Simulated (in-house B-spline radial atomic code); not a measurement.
Ionisation energies along the 38-electron series, configuration 1s2 2s2 2p6 3s2 3p6 3d10 4s2 4p6 4d3/2(2), as differences of self-consistent energies. Dirac energy differences include first-order Breit, QED and recoil terms. NIST's values go from ground level to ground level; the uncertainty of those that are theory runs from under 0.1 % in few-electron ions to several per cent in heavy many-electron ones. Computed with a radial B-spline atomic code at the basis-set limit: Dirac-Hartree-Fock, jj configuration that fills j = l - 1/2 first, finite nuclei.

For ions that NIST doesn't list, the configuration is carried over from the isoelectronic series.

A number in brackets counts the electrons of a j subshell.

```json
{"ion": "Bk59+", "configuration after": "[Kr] 4d3/2(1)", "ionisation energy (eV)": "3793.8", "IE/(q+1)² (eV)": "1.0538", "-ε less Coulomb ΔSCF (eV)": "1.0239", "Breit and QED recoil part (eV)": "-3.4734", "tabulated value (eV)": "3797", "computed minus tabulated (eV)": "-3"}
{"ion": "Cf60+", "configuration after": "[Kr] 4d3/2(1)", "ionisation energy (eV)": "3913.3", "IE/(q+1)² (eV)": "1.0517", "-ε less Coulomb ΔSCF (eV)": "1.028", "Breit and QED recoil part (eV)": "-3.6378", "tabulated value (eV)": "3915", "computed minus tabulated (eV)": "-2"}
{"ion": "Es61+", "configuration after": "[Kr] 4d3/2(1)", "ionisation energy (eV)": "4034.7", "IE/(q+1)² (eV)": "1.0496", "-ε less Coulomb ΔSCF (eV)": "1.032", "Breit and QED recoil part (eV)": "-3.8073", "tabulated value (eV)": "4038", "computed minus tabulated (eV)": "-3"}
{"ion": "Fm62+", "configuration after": "[Kr] 4d3/2(1)", "ionisation energy (eV)": "4158.0", "IE/(q+1)² (eV)": "1.0476", "-ε less Coulomb ΔSCF (eV)": "1.0361", "Breit and QED recoil part (eV)": "-3.982", "tabulated value (eV)": "4160", "computed minus tabulated (eV)": "-2"}
{"ion": "Md63+", "configuration after": "[Kr] 4d3/2(1)", "ionisation energy (eV)": "4283.2", "IE/(q+1)² (eV)": "1.0457", "-ε less Coulomb ΔSCF (eV)": "1.0402", "Breit and QED recoil part (eV)": "-4.1621", "tabulated value (eV)": "4286", "computed minus tabulated (eV)": "-3"}
{"ion": "No64+", "configuration after": "[Kr] 4d3/2(1)", "ionisation energy (eV)": "4410.4", "IE/(q+1)² (eV)": "1.0439", "-ε less Coulomb ΔSCF (eV)": "1.0442", "Breit and QED recoil part (eV)": "-4.3476", "tabulated value (eV)": "4413", "computed minus tabulated (eV)": "-3"}
{"ion": "Lr65+", "configuration after": "[Kr] 4d3/2(1)", "ionisation energy (eV)": "4539.5", "IE/(q+1)² (eV)": "1.0421", "-ε less Coulomb ΔSCF (eV)": "1.0482", "Breit and QED recoil part (eV)": "-4.5386", "tabulated value (eV)": "4540", "computed minus tabulated (eV)": "-1"}
{"ion": "Rf66+", "configuration after": "[Kr] 4d3/2(1)", "ionisation energy (eV)": "?", "IE/(q+1)² (eV)": "?", "-ε less Coulomb ΔSCF (eV)": "?", "Breit and QED recoil part (eV)": "?", "tabulated value (eV)": "?", "computed minus tabulated (eV)": "?"}
{"ion": "Db67+", "configuration after": "[Kr] 4d3/2(1)", "ionisation energy (eV)": "4803.6", "IE/(q+1)² (eV)": "1.0388", "-ε less Coulomb ΔSCF (eV)": "1.0563", "Breit and QED recoil part (eV)": "-4.9375", "tabulated value (eV)": "4810", "computed minus tabulated (eV)": "-6"}
{"ion": "Sg68+", "configuration after": "[Kr] 4d3/2(1)", "ionisation energy (eV)": "4938.6", "IE/(q+1)² (eV)": "1.0373", "-ε less Coulomb ΔSCF (eV)": "1.0603", "Breit and QED recoil part (eV)": "-5.1456", "tabulated value (eV)": "4940", "computed minus tabulated (eV)": "-1"}
{"ion": "Bh69+", "configuration after": "[Kr] 4d3/2(1)", "ionisation energy (eV)": "5075.5", "IE/(q+1)² (eV)": "1.0358", "-ε less Coulomb ΔSCF (eV)": "1.0644", "Breit and QED recoil part (eV)": "-5.3595", "tabulated value (eV)": "5080", "computed minus tabulated (eV)": "-5"}
{"ion": "Hs70+", "configuration after": "[Kr] 4d3/2(1)", "ionisation energy (eV)": "5214.4", "IE/(q+1)² (eV)": "1.0344", "-ε less Coulomb ΔSCF (eV)": "1.0684", "Breit and QED recoil part (eV)": "-5.5794", "tabulated value (eV)": "5220", "computed minus tabulated (eV)": "-6"}
{"ion": "Mt71+", "configuration after": "[Kr] 4d3/2(1)", "ionisation energy (eV)": "5355.3", "IE/(q+1)² (eV)": "1.033", "-ε less Coulomb ΔSCF (eV)": "1.0724", "Breit and QED recoil part (eV)": "-5.8055", "tabulated value (eV)": "5360", "computed minus tabulated (eV)": "-5"}
{"ion": "Ds72+", "configuration after": "[Kr] 4d3/2(1)", "ionisation energy (eV)": "5498.2", "IE/(q+1)² (eV)": "1.0317", "-ε less Coulomb ΔSCF (eV)": "1.0765", "Breit and QED recoil part (eV)": "-6.0377", "tabulated value (eV)": "5500", "computed minus tabulated (eV)": "-2"}
{"ion": "Rg73+", "configuration after": "[Kr] 4d3/2(1)", "ionisation energy (eV)": "5643.1", "IE/(q+1)² (eV)": "1.0305", "-ε less Coulomb ΔSCF (eV)": "1.0805", "Breit and QED recoil part (eV)": "-6.276", "tabulated value (eV)": "-", "computed minus tabulated (eV)": "-"}
{"ion": "Cn74+", "configuration after": "[Kr] 4d3/2(1)", "ionisation energy (eV)": "5789.9", "IE/(q+1)² (eV)": "1.0293", "-ε less Coulomb ΔSCF (eV)": "1.0846", "Breit and QED recoil part (eV)": "-6.5203", "tabulated value (eV)": "-", "computed minus tabulated (eV)": "-"}
{"ion": "Fl76+", "configuration after": "[Kr] 4d3/2(1)", "ionisation energy (eV)": "?", "IE/(q+1)² (eV)": "?", "-ε less Coulomb ΔSCF (eV)": "?", "Breit and QED recoil part (eV)": "?", "tabulated value (eV)": "-", "computed minus tabulated (eV)": "-"}
{"ion": "Mc77+", "configuration after": "[Kr] 4d3/2(1)", "ionisation energy (eV)": "6242.6", "IE/(q+1)² (eV)": "1.0261", "-ε less Coulomb ΔSCF (eV)": "1.0968", "Breit and QED recoil part (eV)": "-7.2895", "tabulated value (eV)": "-", "computed minus tabulated (eV)": "-"}
{"ion": "Lv78+", "configuration after": "[Kr] 4d3/2(1)", "ionisation energy (eV)": "?", "IE/(q+1)² (eV)": "?", "-ε less Coulomb ΔSCF (eV)": "?", "Breit and QED recoil part (eV)": "?", "tabulated value (eV)": "-", "computed minus tabulated (eV)": "-"}
{"ion": "Ts79+", "configuration after": "[Kr] 4d3/2(1)", "ionisation energy (eV)": "6554.5", "IE/(q+1)² (eV)": "1.0241", "-ε less Coulomb ΔSCF (eV)": "1.105", "Breit and QED recoil part (eV)": "-7.8327", "tabulated value (eV)": "-", "computed minus tabulated (eV)": "-"}
{"ion": "Og80+", "configuration after": "[Kr] 4d3/2(1)", "ionisation energy (eV)": "6713.5", "IE/(q+1)² (eV)": "1.0232", "-ε less Coulomb ΔSCF (eV)": "1.1091", "Breit and QED recoil part (eV)": "-8.1134", "tabulated value (eV)": "-", "computed minus tabulated (eV)": "-"}
```

(1) Fill in the row of Rf66+.

(2) Fill in the row of Fl76+.

(3) Fill in the row of Lv78+.

Results:

(1) ionisation energy (eV): 4670.6; IE/(q+1)² (eV): 1.0404; -ε less Coulomb ΔSCF (eV): 1.0523; Breit and QED recoil part (eV): -4.7352; tabulated value (eV): 4670; computed minus tabulated (eV): 1.

(2) ionisation energy (eV): 6089.7; IE/(q+1)² (eV): 1.0271; -ε less Coulomb ΔSCF (eV): 1.0927; Breit and QED recoil part (eV): -7.0271.

(3) ionisation energy (eV): 6397.5; IE/(q+1)² (eV): 1.0251; -ε less Coulomb ΔSCF (eV): 1.1009; Breit and QED recoil part (eV): -7.558.

Run times: 42 timed runs behind this took 0.31 to 1 s of wall time each (median 0.49 s), on one thread (processor not recorded).
